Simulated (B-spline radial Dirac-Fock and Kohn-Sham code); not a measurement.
# Internal conversion coefficients of Fl at 50 keV

Z = 114 (flerovium), transition energy 50 keV. Method: a Dirac-Hartree-Slater potential of the neutral atom with a Latter tail (no hole, which puts coefficients of high multipoles low close above an edge), finite nucleus with surface currents. Computed with a radial finite-basis atomic code. The K shell is not open to conversion at this energy. Subshells that would emit electrons below 1 keV are left out.

The run's input, task.json:

```json
{"items": [{
  "Z": 114,
  "q": 0,
  "cfg": [[1, 0, 2], [2, 0, 2], [2, 1, 6], [3, 0, 2], [3, 1, 6], [3, 2, 10], [4, 0, 2], [4, 1, 6], [4, 2, 10], [4, 3, 14], [5, 0, 2], [5, 1, 6], [5, 2, 10], [5, 3, 14], [6, 0, 2], [6, 1, 6], [6, 2, 10], [7, 0, 2], [7, 1, 2]],
  "A": 290,
  "rrms": 6.1036,
  "do": "conversion",
  "gamma": [50],
  "edges": {"L1": 41448.25, "L2": 40549.37, "L3": 28431.58, "M1": 11191.27, "M2": 10716.15, "M3": 7770.87, "M4": 6988.71, "M5": 6495.98, "N1": 3243.48, "N2": 3002.75, "N3": 2155.06, "N4": 1771.35, "N5": 1636.6, "N6": 1132.56, "N7": 1092.39, "O1": 865.04, "O2": 754.57, "O3": 507.39, "O4": 343.65, "O5": 308.84, "O6": 113.35, "O7": 105.6, "P1": 169.74, "P2": 128.15, "P3": 73.19}
}]}
```

Run with: `python xray2_run.py task.json out`

```
subshell  electron energy (keV)    E2     E3        E5      M3        M5
      L1                   8.55  45.2    383      3170   54400    548000
      L2                   9.45  1070  30500    928000    1620     12800
      L3                  21.57   635  17300  1.80e+06  405000  1.81e+08
      M1                  38.81  19.3    473     93700   35200  6.28e+06
      M2                  39.28   321  15600  5.66e+06    2300    371000
      M3                  42.23   202   6720  1.77e+06  155000  1.92e+08
      M4                  43.01  3.95    885  1.77e+07    2130  3.16e+06
      M5                  43.50  1.07   1900  1.35e+07    3680  1.24e+08
   total                         2520  85700  6.44e+07  750000  6.90e+08
```

Q: For a pure M5 transition, what fraction of decays emits a photon?

A: 1/(1 + α) = 1.45e-09 with the total α = 6.90e+08; the total includes the outer subshells that are not listed.
